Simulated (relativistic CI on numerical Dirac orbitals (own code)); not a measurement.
**Ra71+: sensitivity of the levels to the model**

Base calculation: Dirac-Coulomb-Breit CI, KLI orbitals optimised for each configuration, QED by a radiative potential, unscaled Slater integrals.

Configurations in the expansion (outside the closed core [Ne]): 3s²3p⁵, 3s²3p⁴3d, 3s3p⁶, 3s3p⁵3d, 3s3p⁴3d², 3p⁶3d, 3s²3p³3d4p, 3s²3p⁴4s, 3s3p⁴3d4s, 3p⁶4s, 3s²3p⁴4p, 3p⁶4p, 3s²3p³3d², 3s²3p²3d³, 3s3p³3d³, 3s²3p²3d²4s, 3s²3p²3d²4p. Double excitations out of closed p, d and f shells are left out; levels of such configurations are missing from the list, as are those of other unlisted configurations, and high levels can miss mixing partners.

The lowest level and the first level of each name with at least 55 % of one term (blank where a level has no safe partner in the second run):

```tsv
Level	Base (eV)	Shift (eV)
3s²3p⁵ ²P°3/2	0.00	0.00
3s²3p⁴3d ⁴F9/2	476.12	-0.29
3s²3p⁴3d ²P1/2	487.22	-0.29
3s²3p⁴3d ²D5/2	513.10	-0.29
3s²3p⁵ ²P°1/2	814.18	+0.02
3s3p⁶ ²S1/2	1068.20	+0.05
3s²3p⁴3d ⁴D1/2	1095.94	-0.25
3s²3p⁴3d ²G7/2	1118.05	-0.28
3s²3p⁴3d ²G9/2	1294.20	-0.29
```

At this charge energies of transitions that change n are usually good to better than 1 %, and those within a shell (Δn = 0) to a few per cent.

Problem. One thing was changed in a second run, which moved the levels as shown. Which?
A. configuration mixing switched off
B. Breit term removed
C. one mean potential for all configurations
D. QED terms removed

Solution. C. One mean potential for all configurations. One potential for all configurations removes the relaxation of the orbitals, which moves whole configurations and changes the integrals a little.

LS names give the leading component of a level, which can be under half, so a name can repeat, a term be missing and a line seem to break the LS rules.

Timing: of two timed runs behind this, the shorter took 1.2 s of wall time and the longer 1.4 s, on one thread of Arm Neoverse V1. The hosts were shared, so the times are rough.
